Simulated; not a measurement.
Tuning the range parameter of LC-ωPBE so that −HOMO meets the ionisation energy; basis def2-TZVP. System: ZnMe(CN) (C2H3NZn). Charge 0, multiplicity 1. Geometry: B3LYP-D4/def2-SVP. The ionised state is a doublet.

Geometry of the singlet:

```csv
atom,x (Å),y (Å),z (Å)
Zn1,0.040,-0.548,-0.083
C2,-0.100,1.359,0.206
H3,0.528,1.673,1.055
H4,-1.141,1.646,0.425
H5,0.228,1.915,-0.687
C6,0.180,-2.448,-0.371
N7,0.264,-3.595,-0.545
```

```
ω (1/bohr)  HOMO (eV)  LUMO (eV)  vertical IE (eV)  HOMO + IE (eV)
       0.1      -9.01      -0.62             10.70            1.69
      0.15      -9.64      -0.13             10.86            1.22
       0.3     -11.02       0.62             11.23            0.21
```

**Question.** Estimate the row for 0.2 bohr⁻¹.

**Answer.** 
```tsv
ω (1/bohr)	HOMO (eV)	LUMO (eV)	vertical IE (eV)	HOMO + IE (eV)
0.2	-10.18	0.22	11.02	0.84
```

**Question.** Where does the tuning condition hold?

**Answer.** Not within the range that was run.

Cost: 8 timed runs behind this (inputs of 7 atoms) took 2.5 to 9.5 s of wall time each (median 5.3 s), on 4 threads of Intel Xeon at 2.5 GHz. Launch command: `dft run in.yaml --threads 4 --pin off --events-out ev --progress --plain --max-ram 3916MiB`. The hosts were shared with other jobs. The program was a development build.
